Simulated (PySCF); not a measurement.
PySCF was given this input:
```python
from pyscf import gto, scf, ci

mol = gto.Mole()
mol.atom = '''
    O     0.003210    0.037124    1.100777
    C    -0.004705    1.132784    0.306132
    C     0.006077   -1.038904    0.290733
    C    -0.006685    0.732466   -0.983357
    C     0.000199   -0.672687   -1.022982
    H    -0.008057    2.094604    0.774367
    H     0.012330   -2.003975    0.757835
    H     0.000727   -1.309578   -1.881567
'''
mol.basis = '6-31g'
mol.charge = 0
mol.spin = 1
mol.verbose = 4
mol.build()

mf = scf.UHF(mol)
mf.kernel()

myci = ci.CISD(mf)
myci.kernel()
print('E(CISD) = %.10f' % myci.e_tot)
```

Question: Give the SCF-reference <S^2> at the level PySCF with CISD/6-31G.

Answer: 1.149

Question: What is the computed SCF-reference HOMO energy (CISD/6-31G)?

Answer: -9.39 eV

Question: Estimate the SCF-reference Mulliken (on the basis functions themselves) charges in atom order that CISD/6-31G returns for this input.

Answer: O1 -0.65, C2 0.10, C3 0.16, C4 0.01, C5 -0.31, H6 0.23, H7 0.24, H8 0.23

Question: Estimate the total energy that CISD/6-31G returns for this input.

Answer: -228.2687 Eh

Question: What nuclear repulsion energy does CISD/6-31G give?

Answer: 153.5176 Eh

These values belong to the state on which the SCF converged, which isn't shown to be the lowest.
